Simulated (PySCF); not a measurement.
Structure with atom numbers: `[CH2:1]=[CH:2]/[CH:3]=[N:4]/[SiH2:5][NH2:6]`. Each H is labelled by its parent atom. Ha(C1) is cis to C3; Hb(C1) is trans to C3.

- GIAO PBE0/pcSseg-1 shieldings
- GFN2-xTB structure
- program: PySCF 2.14.0 with density-fitted response routines
- a single conformation, fast rotation and ring inversion assumed for equivalent nuclei, no solvent, no relativistic terms

Question: Predict the 2D correlation tables (HSQC, COSY, HMBC).

Answer: 

HSQC (one-bond C–H):
```csv
δH,δC
8.84 (H(C3)),170.3 (C3)
7.11 (Ha(C1)),132.7 (C1)
6.61 (H(C2)),140.7 (C2)
5.80 (Hb(C1)),132.7 (C1)
```

COSY cross peaks (H two or three bonds apart, from the bond graph; peaks can be absent where the dihedral angle is near 90°):
```csv
δH,δH
8.84 (H(C3)),6.61 (H(C2))
7.11 (Ha(C1)),6.61 (H(C2))
7.11 (Ha(C1)),5.80 (Hb(C1))
6.61 (H(C2)),5.80 (Hb(C1))
```

HMBC (two and three bonds, from the bond graph):
```csv
δH,δC
8.84 (H(C3)),"140.7 (C2), 132.7 (C1)"
7.11 (Ha(C1)),"170.3 (C3), 140.7 (C2)"
6.61 (H(C2)),"170.3 (C3), 132.7 (C1)"
5.80 (Hb(C1)),"170.3 (C3), 140.7 (C2)"
5.45 (H(Si5)),170.3 (C3)
```

Scale: $^{1}$H and $^{13}$C against TMS (reference shieldings calculated alike).

OH and NH positions are those of a molecule without intermolecular hydrogen bonds; in solution they move with solvent, concentration and temperature, and exchange usually removes their couplings. Shifts are as computed. Against solution values, carbons near 30 ppm lie about +3 ppm off and those near 130 ppm about +5 ppm. Of 1309 compounds with measured shifts, 239 miss one by over three times the rms of a fit or turn the order of signals round; such compounds aren't used in these exercises.

The PBE0/pcSseg-1 NMR shielding run behind this (14 atoms in its input) took 40 s (wall time) on one thread of Arm Neoverse N1, with a peak memory of 0.7 GiB. The host was shared, so the time is rough.
